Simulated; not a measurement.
`F[SiH2][TeH]` + `C[CH2][Al]([NH2])[F]` → `[NH2][Al]([F])[TeH]` + `CC[SiH2]F`  (redistribution)

Computed with an electronic-structure code on PBE0-D4/def2-TZVP structures; ΔE is electronic, products minus reactants. CBS: MP2 limit from def2 TZ/QZ plus the TZ coupled-cluster correction, frozen cores. This one scheme is used for every species. DFT in def2-TZVPP. HSE06 is defined as in plane-wave codes. def2 core potentials past Kr. For Te outer-core shells are correlated without core-valence functions, which leaves a few kJ/mol of doubt a bond. Each species was taken in one conformer, which may not be the lowest.

```json
{"level": "LDA (SPW92)", "ΔE (kJ/mol)": "-54.7", "difference from CCSD(T)/CBS": "7.8"}
{"level": "B97M-V", "ΔE (kJ/mol)": "-58.5", "difference from CCSD(T)/CBS": "4.0"}
{"level": "HSE06-D4", "ΔE (kJ/mol)": "-59.0", "difference from CCSD(T)/CBS": "3.5"}
{"level": "BHLYP-D4", "ΔE (kJ/mol)": "-63.9", "difference from CCSD(T)/CBS": "-1.4"}
{"level": "ωB97X-V", "ΔE (kJ/mol)": "-61.2", "difference from CCSD(T)/CBS": "1.3"}
{"level": "ωB97M-V", "ΔE (kJ/mol)": "-59.4", "difference from CCSD(T)/CBS": "3.1"}
{"level": "B2PLYP", "ΔE (kJ/mol)": "-60.6", "difference from CCSD(T)/CBS": "1.9"}
{"level": "PBE-QIDH", "ΔE (kJ/mol)": "-64.7", "difference from CCSD(T)/CBS": "-2.2"}
{"level": "revPBE", "ΔE (kJ/mol)": "-52.6", "difference from CCSD(T)/CBS": "9.9"}
{"level": "r2SCAN", "ΔE (kJ/mol)": "-59.9", "difference from CCSD(T)/CBS": "2.6"}
{"level": "CCSD(T)/CBS", "ΔE (kJ/mol)": "-62.5", "difference from CCSD(T)/CBS": "0"}
```

(1) What do rigid-rotor, harmonic-oscillator terms from PBE0-D4/def2-TZVP frequencies (298.15 K, 1 bar) make of the CCSD(T)/CBS value? (Best estimate.)

Largest T1 diagnostic among the species: 0.011.

## Answers

(1) Computed: ΔZPE = +1.7 kJ/mol, ΔH = -60.9 kJ/mol, ΔS = -2 J/(mol·K), ΔG = -60.2 kJ/mol. Modes under 50 cm⁻¹ make the entropy rough.

From BLYP to BHLYP (50 % exact exchange), in def2-TZVPP and without D4, ΔE moves by −12.1 kJ/mol. At CCSD(T), def2-SVP lies −5.1 kJ/mol from the extrapolated value and def2-TZVPP −1.5 kJ/mol. Leaving LDA and LC-ωPBE aside and taking each functional with its dispersion term where it has one, the values, not all of them listed here, spread over 12.5 kJ/mol, from PBE-QIDH to BLYP-D4.

CCSD(T)/CBS has its own doubt, a few kJ/mol and more with outer-core shells, so smaller differences from it don't rank the levels.

Wall times of runs on species here (6 to 12 atoms): BLYP-D4/def2-TZVPP single point (4 runs), 1.5 to 2.5 s each on 2 to 4 threads; LC-wPBE/def2-TZVPP single point (3 runs), 1.8 to 3.4 s each on 2 threads; CCSD(T)/def2-SVP single point (4 runs), 1.9 to 5.5 s each on 2 to 4 threads; B97M-V/def2-TZVPP single point (4 runs), 6.5 to 12 s each on 2 to 4 threads; PBE0-D4/def2-TZVP relaxation (4 runs), 13 to 30 s each on 2 to 4 threads, plus one NVIDIA H100 GPU for one of the runs; PBE0-D4/def2-TZVP vibrational analysis (4 runs), 55 s to 2.2 min each on 2 to 4 threads, plus one NVIDIA H100 GPU for one of the runs. They ran on various AMD EPYC and Arm Neoverse processors. The hosts and some GPUs were shared, so the times are rough. The program was a development build.
